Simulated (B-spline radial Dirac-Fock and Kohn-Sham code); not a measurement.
Ionisation of each subshell: Np⁵⁸⁺

System: the Np⁵⁸⁺ ion, configuration [Ar] 3d10 4s2 4p5; nuclear rms radius 5.7436 fm (A = 237).

Input of the calculation (task.json; shells as n, l, electrons):

```json
{"items": [{
  "Z": 93,
  "q": 58,
  "cfg": [[1, 0, 2], [2, 0, 2], [2, 1, 6], [3, 0, 2], [3, 1, 6], [3, 2, 10], [4, 0, 2], [4, 1, 5]],
  "A": 237,
  "rrms": 5.7436,
  "do": ["binding"]
}]}
```

Command: `python xray_run.py task.json out`

Calculated with a radial atomic solver, using Dirac-Fock (average of configuration) total-energy differences with a finite nucleus, the Breit interaction including its frequency dependence, and self-energy and vacuum-polarisation corrections. Correlation energy is missing from these numbers. Energies are counted from the vacuum level. Not every subshell is listed.

All terms are in eV, carry their sign (relaxation lowers the binding energy) and add up to the binding energy; ⟨r⟩ is the mean radius of the orbital in the initial state.

```csv
subshell,−ε (Koopmans),relaxation,Gaunt,retardation,self-energy,vacuum polarisation,binding energy,⟨r⟩ (bohr)
K,122907.2,-64.77,-555.50,54.21,-356.70,90.52,122075.0,0.013
L1,25947.6,-24.83,-69.51,5.57,-58.89,14.42,25814.3,0.056
L2,25129.2,-30.14,-114.60,10.67,-5.49,1.75,24991.4,0.045
M1,9002.4,-5.43,-15.55,1.39,-14.32,3.49,8971.9,0.142
M2,8640.7,-6.36,-24.85,2.06,-1.73,0.47,8610.3,0.134
M4,7106.5,-6.82,-11.60,1.18,0.86,-0.15,7090.0,0.130
M5,6908.0,-6.21,-8.44,1.29,0.36,-0.14,6894.9,0.135
N1,4296.7,-0.68,-5.32,0.58,-4.76,1.16,4287.6,0.286
"N2,3",3909.3,-0.68,-6.24,1.22,-0.54,0.02,3903.0,0.305
```

For the deepest level, K (1s), the Breit terms make up -0.411 % of the binding energy, QED -0.218 % and orbital relaxation -0.053 %.

Spin-orbit splittings: 3d 195.1 eV.

Going to the tabulated ground configuration of the next ion removes an electron from N2,3 (4p), computed at 3903.0 eV. NIST lists 3792 ± 6 eV as the ionisation energy of this species (theoretical), -111.04 eV from the computed value. Where a p, d or f shell is open in either ion the computed value averages over both j values and all terms, while the table refers to the lowest levels; that difference holds spin-orbit splitting (largest in heavy or highly charged ions), term energies where several electrons share open shells, and correlation, and it can reach 10 % or more.
